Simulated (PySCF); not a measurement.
These are PBE-D3(BJ)/def2-TZVP // PBE-D3(BJ)/def2-SVP (PySCF) values and carry that method's errors. All species are isolated molecules in the gas phase. One relaxed conformer stands for a flexible species; it need not be the lowest. 

Reference species (SMILES): `C[CH2][In]([N](C)C)[N](C)C` (neutral, multiplicity 1).

```
Item                     Result
----------------------  -------
HOMO–LUMO gap           2.89 eV
S1 oscillator strength    0.001
```

Changed species: `C[N](C)[In]([CH2]C)[CH2]C` (2 of 3 N(CH3)2 replaced by C2H5; the reference has 1 of 3 N(CH3)2 replaced by C2H5).

Problem. Give the shifts of the HOMO–LUMO gap and S1 oscillator strength.

Solution. the HOMO–LUMO gap goes up by 0.15 eV, to 3.04 eV; the S1 oscillator strength increases by 0.011, to 0.012.
